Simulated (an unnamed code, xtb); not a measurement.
## Two isomers of C4H8BBr

We compare a, `BrBC1CCC1`, a singlet, with b, `C/C=C/CBBr`, a singlet. Both are isolated molecules in the gas phase, relaxed with B3LYP-D3(BJ)/def2-SVP; each stands in its lowest conformer found.

a (Å):

```yaml
atoms:
  - { symbol: C, position_ang: [-0.7827, -0.0157, -1.6361] }
  - { symbol: C, position_ang: [-2.1596, 0.5752, -1.2302] }
  - { symbol: C, position_ang: [-1.4550, 1.8714, -0.7635] }
  - { symbol: C, position_ang: [-0.1888, 1.4504, -1.5478] }
  - { symbol: B, position_ang: [-0.4773, -0.6833, -3.0009] }
  - { symbol: Br, position_ang: [-1.7453, -0.6724, -4.4493] }
  - { symbol: H, position_ang: [0.5938, -1.1677, -3.2584] }
  - { symbol: H, position_ang: [-0.3460, -0.6141, -0.8183] }
  - { symbol: H, position_ang: [-2.8065, 0.7395, -2.1049] }
  - { symbol: H, position_ang: [-2.7317, 0.0138, -0.4763] }
  - { symbol: H, position_ang: [-1.9184, 2.8298, -1.0433] }
  - { symbol: H, position_ang: [-1.2743, 1.8766, 0.3228] }
  - { symbol: H, position_ang: [-0.1310, 1.9387, -2.5334] }
  - { symbol: H, position_ang: [0.7870, 1.5544, -1.0514] }
```

b (Å):

| atom | x (Å) | y (Å) | z (Å) |
| --- | --- | --- | --- |
| C | -3.6087 | 2.2472 | -1.1947 |
| C | -2.5357 | 1.2412 | -1.4738 |
| C | -1.2171 | 1.4638 | -1.3593 |
| C | -0.1416 | 0.4469 | -1.6906 |
| B | 0.0303 | 0.7482 | -3.2128 |
| Br | -0.7267 | -0.4140 | -4.5510 |
| H | -4.2392 | 2.4096 | -2.0865 |
| H | -3.1889 | 3.2180 | -0.8899 |
| H | -4.2854 | 1.8982 | -0.3952 |
| H | -2.8702 | 0.2449 | -1.7919 |
| H | -0.8734 | 2.4648 | -1.0716 |
| H | 0.7751 | 0.6589 | -1.1182 |
| H | -0.4755 | -0.5790 | -1.4810 |
| H | 0.5659 | 1.7426 | -3.6243 |

Quicker runs give these differences E(b) − E(a): GFN2-xTB +30.6 kJ/mol; HF/STO-3G +79.8 kJ/mol (at GFN2-xTB geometries); r2SCAN-D4/def2-SVP −26.8 kJ/mol (at GFN2-xTB geometries).

**Question.** Which of the two would you expect CCSD(T)/def2-SVP + ΔMP2/def2-TZVPP electronic energies to favour?

**Answer.** Structure b; the calculation gives E(b) − E(a) = −27.4 kJ/mol.

The same difference at several levels:

```tsv
level	geometry	E(b) − E(a) (kJ/mol)	departure from the last row (kJ/mol)	job, with rough time for the two
GFN2-xTB	GFN2-xTB	+30.6	+58.0	optimisation
HF/STO-3G	GFN2-xTB	+79.8	+107.2	single point, 0.4 s
r2SCAN-D4/def2-SVP	GFN2-xTB	−26.8	+0.6	single point, 3.7 s
B3LYP-D3(BJ)/def2-SVP	B3LYP-D3(BJ)/def2-SVP	−31.0	−3.6	optimisation, 79 s
HF/def2-SVP	B3LYP-D3(BJ)/def2-SVP	−37.3	−9.9	part of the CCSD(T) run
MP2/def2-SVP	B3LYP-D3(BJ)/def2-SVP	−22.1	+5.3	part of the CCSD(T) run
CCSD(T)/def2-SVP	B3LYP-D3(BJ)/def2-SVP	−27.5	−0.1	single point
CCSD(T)/def2-SVP + ΔMP2/def2-TZVPP	B3LYP-D3(BJ)/def2-SVP	−27.4		single point, 73 s
```

As drawn, b has 1 C=C in place of 2 C–C. Structure a has a 4-membered ring, b no ring.

GFN2-xTB, HF/STO-3G put the two in the other order. The largest departure from CCSD(T)/def2-SVP + ΔMP2/def2-TZVPP is that of HF/STO-3G, 107.2 kJ/mol. The last row adds to CCSD(T) the change of the MP2 difference between the two basis sets, here +0.1 kJ/mol.

With thermal terms from frequencies at re-optimised GFN2-xTB minima (ideal gas, soft modes damped towards free rotors, one conformer each, 298.15 K, 1 atm): on the last row, ΔE + ΔZPE = −35.7, ΔH = −32.5, ΔG = −38.3 kJ/mol.

The correlated steps freeze 14 core orbitals; the filled d shell of Br is correlated, in a basis made for valence electrons. Run with the unnamed code, xtb 6.7.1; the last row on 4 threads of Arm Neoverse V1 on a shared host.

Wall-clock times with 14 atoms in the input: unnamed code (10 runs), 0.2 to 48 s each. They ran on 4 threads of Arm Neoverse V1. The machines were shared, and the unnamed code was a development build.
